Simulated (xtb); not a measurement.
H$_{4}$Al$_{2}$F$_{4}$N$_{2}$, singlet, at a GFN2-xTB geometry (such geometries of metal compounds can be far from the true shape).

Here is a job for xtb.
```
$ xtb coord --gfn 1 --json

# file coord
$coord
      2.5314828235      -0.0709473107      -0.0432786778  al
     -2.5314828235       0.0709473107       0.0432786778  al
      0.0736586897       2.6513210718      -0.0378569590  n
      0.0787200944       3.7827050159      -1.5964950920  h
      0.1326431459       3.8252470407       1.4878647715  h
      4.0191706033      -0.0733467338       2.6832881892  f
      3.9229743595      -0.1492397601      -2.8190685072  f
     -0.0736586897      -2.6513210718       0.0378569590  n
     -0.1326431459      -3.8252470407      -1.4878647715  h
     -0.0787200944      -3.7827050159       1.5964950920  h
     -3.9229743595       0.1492397601       2.8190685072  f
     -4.0191706033       0.0733467338      -2.6832881892  f
$end
```

What is the computed dipole moment (GFN1-xTB (xtb 6.7.1))?

0.00 D

Estimate the total energy that GFN1-xTB returns for this input.

-32.0912 Eh

Predict the partial charges in atom order from GFN1-xTB.

Al1 0.72, Al2 0.72, N3 -0.48, H4 0.23, H5 0.23, F6 -0.35, F7 -0.35, N8 -0.48, H9 0.23, H10 0.23, F11 -0.35, F12 -0.35
